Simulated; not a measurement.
A set of 12 reactions (group exchange), with CCSD(T)/CBS values in kJ/mol:

```json
{"reaction": "`BOC[SiH2]Br` + `B[SiH](C)[SiH3]` → `B[Si](B)(C)[SiH3]` + `OC[SiH2]Br`", "ΔE": "128.2"}
{"reaction": "`C[Si](C)(C)[Ga]([Cl])[Cl]` + `CC#N` → `N#[C][Ga]([Cl])[Cl]` + `C[Si](C)(C)C`", "ΔE": "1.3"}
{"reaction": "`C[N](C)[GaH2]` + `CCCCC` → `CCCC(C)C` + `C[NH][GaH2]`", "ΔE": "-31.4"}
{"reaction": "`CCB(F)Br` + `[SiH]Cl` → `CC[Si]Cl` + `FBBr`", "ΔE": "5.6"}
{"reaction": "`[NH2][Y]([NH2])[F]` + `CC(=O)O` → `[NH2][Y]([NH2])[OH]` + `CC(=O)F`", "ΔE": "81.9"}
{"reaction": "`C[S][AlH][OH]` + `FCSCS` → `[OH][AlH][CH2]S` + `CSSCF`", "ΔE": "83.7"}
{"reaction": "`C=C[CH2][GeH2][F]` + `CC(O)F` → `O[CH](F)[GeH2][F]` + `C=CCC`", "ΔE": "59.0"}
{"reaction": "`FB(F)O[SiH3]` + `C1CC1` → `FB(F)C1CC1` + `O[SiH3]`", "ΔE": "101.2"}
{"reaction": "`CCCCC(C=O)CC` + `FBF` → `O=CB(F)F` + `CCCCCCC`", "ΔE": "14.0"}
{"reaction": "`[AlH2][S][AlH][SiH3]` + `[CH3][AlH2]` → `[AlH2][CH2][AlH2]` + `[SiH3][AlH][SH]`", "ΔE": "104.2"}
{"reaction": "`[OH][InH][ZnH]` + `CC(F)Cl` → `C[CH](F)[ZnH]` + `[OH][InH][Cl]`", "ΔE": "-56.9"}
{"reaction": "`[SiH3]C[SiH2][TeH]` + `Cl/C=C/CCl` → `ClC[SiH2][TeH]` + `[SiH3]C/C=C/Cl`", "ΔE": "19.5"}
```

Calculated with an electronic-structure code (gas phase, PBE0-D4/def2-TZVP geometries, no zero-point term in ΔE). CCSD(T)/CBS is the MP2 limit (def2-TZVPP, def2-QZVPP) plus CCSD(T) − MP2 in def2-TZVPP, frozen cores. This one scheme is used for every species. Double bonds are as drawn, so ΔE can hold a change between cis and trans. DFT in def2-TZVPP. B3LYP here is the variant with VWN-RPA as its local correlation; programs differ in this. def2 core potentials past Kr. For Br, Ga, Ge, In, Te, Y outer-core shells are correlated without core-valence functions, which leaves a few kJ/mol of doubt a bond. Scalar relativity is left out up to krypton. Each species was taken in one conformer, which may not be the lowest. Close contacts that the SMILES don't draw, and that count in the energies: H···B 1.31 Å in `B[Si](B)(C)[SiH3]`; H···Al 2.01 Å in `[AlH2][S][AlH][SiH3]`.

(1) Give the mean, mean absolute and largest difference (level minus CCSD(T)/CBS, kJ/mol) for: PBE-D4, B3LYP-D4, ωB97X-V, ωB97M-V, B2PLYP, PBE, r2SCAN, PBE0, HF/def2-TZVPP, MP2/def2-TZVPP, SCS-MP2/def2-TZVPP, CCSD/def2-TZVPP, HF/CBS(def2), CCSD/CBS(def2). (Estimate.)

The largest T1 diagnostic in the set is 0.017, for `[OH][InH][ZnH]` (customary mark 0.02).

CCSD(T)/CBS is a level of theory with its own doubt, and the functionals carry their triple-zeta basis error, so these figures describe this set and don't rank the functionals.

## Answers

(1) Computed: 
```csv
level,mean,mean absolute,largest
PBE-D4,-3.2,11.3,-57.1
B3LYP-D4,2.1,6.1,16.5
ωB97X-V,0.7,2.8,10.9
ωB97M-V,-0.7,1.7,-5.1
B2PLYP,0.4,4.5,16.5
PBE,-4.0,11.3,-53.2
r2SCAN,-1.7,5.5,-30.9
PBE0,-1.2,7.4,-33.0
HF/def2-TZVPP,12.0,19.5,142.5
MP2/def2-TZVPP,-1.5,3.9,-12.4
SCS-MP2/def2-TZVPP,0.5,4.6,20.6
CCSD/def2-TZVPP,1.4,5.5,27.3
HF/CBS(def2),11.9,19.7,143.4
CCSD/CBS(def2),1.7,3.0,21.3
```

Wall-clock times of runs on species here (3 to 25 atoms): PBE-D4/def2-TZVPP single point (48 runs), 0.45 to 11 s each on 2 to 4 threads, plus one NVIDIA H100 GPU for 6 of the runs; B3LYP-D4/def2-TZVPP single point (48 runs), 0.7 to 13 s each on 2 to 4 threads, plus one NVIDIA H100 GPU for 6 of the runs; B97M-V/def2-TZVPP single point (38 runs), 1.3 to 20 s each on 2 to 4 threads, plus one NVIDIA H100 GPU for 4 of the runs; MP2/def2-QZVPP single point (39 runs), 4.3 to 64 s each on 2 to 4 threads, plus one NVIDIA H100 GPU for 6 of the runs; CCSD(T)/def2-QZVPP single point (5 runs), 12 s to 6.2 min each on 2 to 4 threads, plus one NVIDIA H100 GPU for one of the runs; CCSD(T)/def2-TZVPP single point (46 runs), 2.2 s to 16 min each on 2 to 4 threads, plus one NVIDIA H100 GPU for 6 of the runs. They ran on various AMD EPYC, Arm Neoverse and Intel Xeon processors (where recorded). Some hosts and some GPUs were shared, so the times are rough. The program was a development build.
